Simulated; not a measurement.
Compare A (`COB(F)Cl`) with its isomer B (`BOC(F)Cl`).

Computed with an electronic-structure code on PBE0-D4/def2-TZVP structures; ΔE is electronic, products minus reactants. CCSD(T)/CBS is the MP2 limit (def2-TZVPP, def2-QZVPP) plus CCSD(T) − MP2 in def2-TZVPP, frozen cores. Functionals use def2-TZVPP. B3LYP here is the variant with VWN-RPA as its local correlation; programs differ in this. One conformer a species, not always the lowest.

Which isomer does CCSD(T)/CBS put lower? Give the gap. (Best estimate.)

The program gave: A, by 340.2 kJ/mol.

Give E(B) − E(A) in kJ/mol with MP2/def2-TZVPP, ωB97M-V, B3LYP, HF/def2-TZVPP, LDA (SPW92), r2SCAN-D4, CCSD/def2-TZVPP. (Estimate.)

The program gave: MP2/def2-TZVPP 348.2, ωB97M-V 335.9, B3LYP 335.2, HF/def2-TZVPP 343.1, LDA (SPW92) 330.9, r2SCAN-D4 339.2, CCSD/def2-TZVPP 341.6. None reverses the order clearly.

Does the order hold for the free energy at 298.15 K (harmonic terms from PBE0-D4)? (Estimate.)

The calculation gave: Yes: G(B) − G(A) = +334.9 kJ/mol, for one conformer each. Modes under 60 cm⁻¹, often nearly free rotors, make the harmonic entropy too high.

Largest T1 diagnostic: 0.013.

At CCSD(T), def2-SVP lies +13.9 kJ/mol from the extrapolated value and def2-TZVPP −1.3 kJ/mol. From r2SCAN to r2SCAN0 (25 % exact exchange), in def2-TZVPP and without D4, E(B) − E(A) moves by +5.2 kJ/mol.

Wall times of runs on species here (8 atoms): PBE0-D4/def2-TZVPP single point (2 runs), 2.6 to 4 s each; B97M-V/def2-TZVPP single point (2 runs), 6.5 to 14 s each; MP2/def2-QZVPP single point (2 runs), 21 to 28 s each; PBE0-D4/def2-TZVP vibrational analysis (2 runs), 1.9 to 2.7 min each. They ran on 2 threads of Arm Neoverse V1 (where recorded). Some hosts were shared, so the times are rough. The program was a development build.
